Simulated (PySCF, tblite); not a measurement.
Isomers of C7H11 (doublet state). Calculated harmonic vibrations of the isolated species, GFN2-xTB (tblite), most abundant isotopes, no scaling. Against measured fundamentals such values can be off by several per cent, at times by over 20. One conformer each. Open shells enter through the occupations alone, without spin polarisation, and single modes of such species can be off by tens of per cent.

Electronic energies: B3LYP/pcH-1 single points on the GFN2-xTB geometries (PySCF, gas phase).

```
                 SMILES  electronic energy, lowest = 0 (kcal/mol)
C[C]1C[C@@H]2C[C@@H]2C1                                      10.5
   C=C(CC)[C@@H]1[CH]C1                                      39.8
      CC1=CC[CH][C@H]1C                                       3.4
          C=C[C](C=C)CC                                       0.0
            CCC#C[CH]CC                                      16.3
           [CH2]CC#CCCC                                      34.8
            C[CH]CC#CCC                                      30.4
```

Question: How do GFN2-xTB zero-point energies change the relative energies?

Answer: 
```tsv
SMILES	ZPE (kcal/mol)	of it from modes above 1550 cm⁻¹	electronic (kcal/mol)	with ZPE, lowest = 0 (kcal/mol)	lowest mode (cm⁻¹)	rings
C=C[C](C=C)CC	96.7	50.4	0.0	0.0	67	0
CC1=CC[CH][C@H]1C	97.1	49.5	3.4	3.8	105	1
C[C]1C[C@@H]2C[C@@H]2C1	98.3	46.6	10.5	12.1	50	2
CCC#C[CH]CC	96.4	50.3	16.3	16.0	6	0
C[CH]CC#CCC	95.8	50.3	30.4	29.4	8i	0
[CH2]CC#CCCC	95.8	50.7	34.8	33.9	16	0
C=C(CC)[C@@H]1[CH]C1	96.8	50.3	39.8	39.8	19i	1
```

The zero-point energies span 2.5 kcal/mol, from `C[CH]CC#CCC` to `C[C]1C[C@@H]2C[C@@H]2C1`. Slightly imaginary modes are left out of the zero-point energy: `C[CH]CC#CCC` 7.8i cm⁻¹ and `C=C(CC)[C@@H]1[CH]C1` 18.8i cm⁻¹. The order is unchanged.

Question: And how do the electronic energies of GFN2-xTB itself compare?

Answer: `C=C[C](C=C)CC` 13.1; `CC1=CC[CH][C@H]1C` 4.3; `C[C]1C[C@@H]2C[C@@H]2C1` 0.0; `CCC#C[CH]CC` 23.7; `C[CH]CC#CCC` 37.2; `[CH2]CC#CCCC` 42.5; `C=C(CC)[C@@H]1[CH]C1` 43.3 kcal/mol, lowest = 0. Against the energies above, taken from the same isomer `C=C[C](C=C)CC`, the largest difference is 23.6 kcal/mol.

Wall times with 18 atoms in the input: PySCF (7 runs), 60 to 98 s each. They ran on one thread of various Arm Neoverse and Intel Xeon processors. The hosts were shared with other jobs, which can slow a run.
